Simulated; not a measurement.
All-electron atom: Es3+ in [Rn] 5f9 7p1 (not the ground configuration). All-electron calculation, scalar-relativistic Kohn-Sham, PBE, spin-unpolarised, spherical densities, finite nucleus; Fermi nuclear charge, rms radius 5.85 fm (estimated from 0.836 A^(1/3) + 0.57 fm). Program: a radial shooting solver on a logarithmic mesh with Libxc functionals.

Normalised radial functions P(r) = r R(r), r in bohr:

r	5p
0.0008192	0.0055
0.0009537	0.0070
0.001119	0.0090
0.001313	0.0116
0.001541	0.0149
0.001809	0.0191
0.002122	0.0245
0.002471	0.0309
0.0029	0.0395
0.003403	0.0503
0.003993	0.0638
0.004686	0.0806
0.005499	0.1014
0.006402	0.1254
0.007512	0.1555
0.008816	0.1910
0.01035	0.2318
0.01214	0.2772
0.01425	0.3254
0.01672	0.3732
0.01946	0.4136
0.02284	0.4439
0.0268	0.4526
0.03145	0.4290
0.03691	0.3622
0.04332	0.2449
0.05043	0.0863
0.05918	-0.1193
0.06945	-0.3370
0.0815	-0.5222
0.09564	-0.6185
0.1122	-0.5729
0.1307	-0.3729
0.1533	-0.0183
0.1799	0.4016
0.2111	0.7511
0.2478	0.8838
0.2908	0.7054
0.3385	0.2570
0.3972	-0.3858
0.4662	-1.0047
0.5471	-1.4075
0.642	-1.4944
0.7534	-1.2971
0.8841	-0.9441
1.029	-0.5975
1.208	-0.3127
1.417	-0.1367
1.663	-0.0491
1.952	-0.0141
2.291	-0.0032
2.667	-0.0006
3.129	-0.0001
3.672	0.0000
4.309	0.0000
5.057	0.0000
5.935	0.0000
6.909	0.0000
8.108	0.0000
9.514	0.0000
11.17	0.0000

5p: eigenvalue -312.42 eV, 3 radial nodes at r = 0.0541, 0.154, 0.362 bohr, <r> = 0.654 bohr, 90 % of the charge inside 0.928 bohr.

Run time: the calculation behind this needed 0.24 s on one thread (processor not recorded).
